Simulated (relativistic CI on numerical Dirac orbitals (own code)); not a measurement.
Calculated levels, Md19+

Method of calculation: Dirac-Coulomb-Breit CI, separate exchange-only KLI orbitals for each configuration, model QED, unscaled Slater integrals (own radial code, finite nucleus).

CI space (outside the closed core [Xe] 4f14): 5d10 5f2 6s2, 5d10 5f3 6s, 5d10 5f 6s2 6p, 5d10 5f2 6s 6p, 5d10 5f 6s 6p2, 5d10 5f2 6s 6d, 5d10 5f 6s2 5g, 5d9 5f3 6s2, 5d10 6s2 6p 6d, 5d10 5f 6s2 6d, 5d10 6s2 6p2, 5d10 6s 6p3, 5d10 6s 6p2 6d, 5d10 6s2 6d2, 5d10 6s 6p 6d2, 5d10 6s 6d3. Double excitations out of closed p, d and f shells are left out; levels of such configurations are missing from the list, as are those of other unlisted configurations, and high levels can miss mixing partners.

The lowest level is 5d10 5f2 6s2 3H_4, with 83 % of that term; Hund's rules for 5d10 5f2 6s2 give 3H with J = 4, in agreement.

```
No.   Configuration  Term  J  E (cm⁻¹)    %  Next component (%)  Lifetime (s)   jj configuration (%)
  1    5d10 5f2 6s2    3H  4       0.0   83               15 1G                         5f5/2^2 (99)
  2    5d10 5f2 6s2    3F  2   11424.4   79               19 1D      6.98e+02           5f5/2^2 (91)
  3    5d10 5f2 6s2    3H  5   25224.4  100                          2.82e-03      5f5/2 5f7/2 (100)
  4    5d10 5f2 6s2    1G  4   31526.4   46               39 3F      7.70e-03       5f5/2 5f7/2 (98)
  5    5d10 5f2 6s2    3F  3   32478.7   99                          4.94e-03       5f5/2 5f7/2 (99)
  6    5d10 5f2 6s2    3H  6   43625.7   80               20 1I      8.94e-03       5f5/2 5f7/2 (57)
  7    5d10 5f2 6s2    3P  0   45136.1   84               15 1S      8.18e-01           5f5/2^2 (89)
  8    5d10 5f2 6s2    1D  2   51610.0   42               41 3P      3.18e-03       5f5/2 5f7/2 (88)
  9    5d10 5f2 6s2    3F  4   60285.6   59               38 1G      1.93e-03          5f7/2^2 (100)
 10    5d10 5f2 6s2    3P  1   60510.5  100                          9.58e-03      5f5/2 5f7/2 (100)
 11    5d10 5f2 6s2    1I  6   67234.9   80               20 3H      2.50e-03           5f7/2^2 (57)
 12    5d10 5f2 6s2    3P  2   80815.8   56               34 1D      1.91e-03           5f7/2^2 (89)
 13  5d10 5f 6s2 6p    3G  3   87416.1   71               21 1F      7.30e-03      5f5/2 6p1/2 (100)
 14  5d10 5f 6s2 6p    3F  2  100385.3   46               27 1D      3.62e-03       5f5/2 6p1/2 (93)
 15  5d10 5f 6s2 6p    3D  3  120179.2   50               32 3F      2.77e-03       5f7/2 6p1/2 (99)
 16    5d10 5f2 6s2    1S  0  120792.0   81               15 3P      5.47e-04           5f7/2^2 (88)
 17  5d10 5f 6s2 6p    3G  4  125211.5   42               29 1G      1.16e-03       5f7/2 6p1/2 (98)
 18     5d10 5f3 6s   5I°  4  143963.9   80              18 3H°      6.59e-07        5f5/2^3 6s (84)
 19     5d10 5f3 6s   5I°  5  152873.3   68              15 3H°      4.09e-07        5f5/2^3 6s (67)
 20     5d10 5f3 6s   5F°  1  166949.4   62              29 3D°      5.02e-08        5f5/2^3 6s (78)
 21     5d10 5f3 6s   5I°  6  168792.7   87               6 3I°      1.12e-06  5f5/2^2 5f7/2 6s (84)
 22     5d10 5f3 6s   5F°  2  170614.0   42              23 3D°      6.95e-08        5f5/2^3 6s (74)
 23     5d10 5f3 6s   5I°  5  177122.9   27              25 3I°      1.88e-07  5f5/2^2 5f7/2 6s (63)
 24     5d10 5f3 6s   5G°  2  178822.9   69              16 3F°      4.55e-07        5f5/2^3 6s (71)
 25     5d10 5f3 6s   5I°  7  181936.3   83              11 3K°      2.20e-06  5f5/2 5f7/2^2 6s (51)
 26     5d10 5f3 6s   5F°  3  182569.2   54              19 5G°      2.06e-07  5f5/2^2 5f7/2 6s (46)
 27     5d10 5f3 6s   3G°  4  183889.2   31              25 3H°      1.71e-07  5f5/2^2 5f7/2 6s (85)
 28     5d10 5f3 6s   5S°  2  184059.6   42              29 5F°      1.25e-07  5f5/2^2 5f7/2 6s (88)
 29     5d10 5f3 6s   5G°  3  186478.7   54              23 5F°      1.24e-07  5f5/2^2 5f7/2 6s (80)
 30     5d10 5f3 6s   3I°  5  188911.7   47              21 3G°      1.42e-07  5f5/2^2 5f7/2 6s (97)
 31     5d10 5f3 6s   5I°  8  193088.9   69              26 3K°      2.21e-02  5f5/2 5f7/2^2 6s (46)
 32     5d10 5f3 6s   5F°  4  193430.9   56              15 3H°      1.38e-07  5f5/2^2 5f7/2 6s (67)
 33     5d10 5f3 6s   3K°  6  195804.5   49              37 3I°      2.34e-07  5f5/2^2 5f7/2 6s (91)
 34     5d10 5f3 6s   3P°  1  196710.6   27              23 5F°      3.77e-08  5f5/2^2 5f7/2 6s (79)
 35    5d10 6s2 6p2    3P  0  197272.5   68               28 1S      1.50e-03           6p1/2^2 (95)
 36     5d10 5f3 6s   5G°  4  198141.5   63              12 3H°      1.79e-07  5f5/2^2 5f7/2 6s (78)
 37     5d10 5f3 6s   3F°  2  198563.8   25              18 5S°      4.39e-08  5f5/2^2 5f7/2 6s (63)
 38     5d10 5f3 6s   3G°  3  200615.7   66              17 3F°      8.04e-08  5f5/2^2 5f7/2 6s (80)
 39     5d10 5f3 6s   5F°  5  203611.7   38              29 5G°      6.06e-08  5f5/2 5f7/2^2 6s (58)
 40     5d10 5f3 6s   5D°  0  204862.6   61              39 3P°      1.04e-05  5f5/2^2 5f7/2 6s (98)
 41     5d10 5f3 6s   3H°  6  205210.4   37              34 5G°      4.47e-08  5f5/2^2 5f7/2 6s (54)
 42     5d10 5f3 6s   3D°  3  205326.8   33              27 5D°      5.69e-08  5f5/2^2 5f7/2 6s (67)
 43     5d10 5f3 6s   3K°  7  207104.3   55              24 3L°      6.71e-07  5f5/2^2 5f7/2 6s (64)
 44     5d10 5f3 6s   5D°  2  209054.6   47              28 3F°      6.18e-08  5f5/2^2 5f7/2 6s (94)
 45     5d10 5f3 6s   5D°  1  209333.8   51              17 3D°      7.04e-08  5f5/2^2 5f7/2 6s (94)
 46     5d10 5f3 6s   1K°  7  211654.0   50              20 3I°      1.12e-07  5f5/2^2 5f7/2 6s (75)
 47     5d10 5f3 6s   3I°  6  212999.3   55              26 3K°      8.52e-07  5f5/2 5f7/2^2 6s (73)
 48     5d10 5f3 6s   5G°  5  213697.0   26              26 3H°      1.49e-07  5f5/2 5f7/2^2 6s (66)
 49     5d10 5f3 6s   3I°  5  214675.6   34              20 5G°      3.46e-08  5f5/2^2 5f7/2 6s (54)
 50     5d10 5f3 6s   3D°  2  215653.5   32              20 3F°      9.66e-08  5f5/2 5f7/2^2 6s (57)
 51     5d10 5f3 6s   3G°  3  216103.1   50              21 5D°      5.42e-08  5f5/2^2 5f7/2 6s (84)
 52     5d10 5f3 6s   3G°  4  216527.9   45              22 5F°      8.29e-08  5f5/2 5f7/2^2 6s (78)
 53     5d10 5f3 6s   3D°  1  217192.6   46              32 3P°      1.52e-08  5f5/2^2 5f7/2 6s (66)
 54     5d10 5f3 6s   3L°  8  218177.7   38              26 3K°      3.02e-03  5f5/2^2 5f7/2 6s (54)
 55  5d10 5f2 6s 6p   5I°  4  218617.2   25  20 5d10 5f3 6s 3H°      3.97e-09  5f5/2^2 6s 6p1/2 (39)
 56     5d10 5f3 6s   3D°  3  222071.8   47              26 3G°      3.02e-08  5f5/2 5f7/2^2 6s (79)
 57     5d10 5f3 6s   3H°  6  222264.3   64              28 3I°      1.08e-07  5f5/2 5f7/2^2 6s (66)
 58  5d10 5f2 6s 6p   5I°  4  222768.2   32  17 5d10 5f3 6s 3F°      4.04e-09  5f5/2^2 6s 6p1/2 (55)
 59     5d10 5f3 6s   1D°  2  226242.4   32              19 3D°      2.78e-08  5f5/2^2 5f7/2 6s (51)
 60     5d10 5f3 6s   1H°  5  226929.5   39              27 3H°      7.75e-08  5f5/2 5f7/2^2 6s (76)
 61     5d10 5f3 6s   5D°  4  227216.2   48              22 3G°      7.21e-08  5f5/2 5f7/2^2 6s (53)
 62     5d10 5f3 6s   3P°  0  227403.5   58              38 5D°      1.48e-07  5f5/2 5f7/2^2 6s (94)
 63     5d10 5f3 6s   3S°  1  227430.5   41              28 3D°      3.40e-08  5f5/2 5f7/2^2 6s (88)
 64     5d10 5f3 6s   3I°  7  227621.0   50              46 3L°      2.03e-05  5f5/2 5f7/2^2 6s (79)
 65     5d10 5f3 6s   5G°  6  227975.9   45              34 3I°      2.66e-08  5f5/2 5f7/2^2 6s (75)
 66     5d10 5f3 6s   5D°  4  230065.4   38              28 3G°      9.87e-08  5f5/2 5f7/2^2 6s (56)
 67     5d10 5f3 6s   3F°  3  231330.0   58              22 3D°      4.25e-08  5f5/2 5f7/2^2 6s (93)
 68     5d10 5f3 6s   3D°  2  232972.3   24              16 1D°      8.96e-09  5f5/2 5f7/2^2 6s (56)
 69     5d10 5f3 6s   3H°  5  233509.4   31              25 3G°      8.64e-09  5f5/2 5f7/2^2 6s (42)
 70     5d10 5f3 6s   3I°  7  236156.5   85               8 3K°      2.16e-08  5f5/2 5f7/2^2 6s (95)
```

Energies count from the lowest computed level; ° marks odd parity; lifetimes are radiative, by E1, M1, E2, M2, E3 decay to levels of this space only. Filled j subshells are mostly left out of the jj labels.

The mean weight of the leading LS term, summed over parents, in these 70 levels is 54 %, and that of the leading jj configuration (from the same eigenvectors) 76 %, so jj coupling describes them better and the LS labels are nominal.

At this charge transitions that keep the count of f electrons are usually good to a few per cent. Terms inside the open d or f shell come out 10 to 20 % too wide with unscaled integrals. Levels that differ in their count of f electrons can be misplaced by several ten thousand cm⁻¹, since the correlation energy of f electrons is missing or only estimated; rates across such gaps can be off by orders of magnitude.

LS names give the leading component of a level, which can be under half, so a name can repeat, a term be missing and a line seem to break the LS rules.

Run time: the calculation behind this took 3.2 s of wall time on one thread of Arm Neoverse N1. The host was shared with other jobs, which can slow a run.
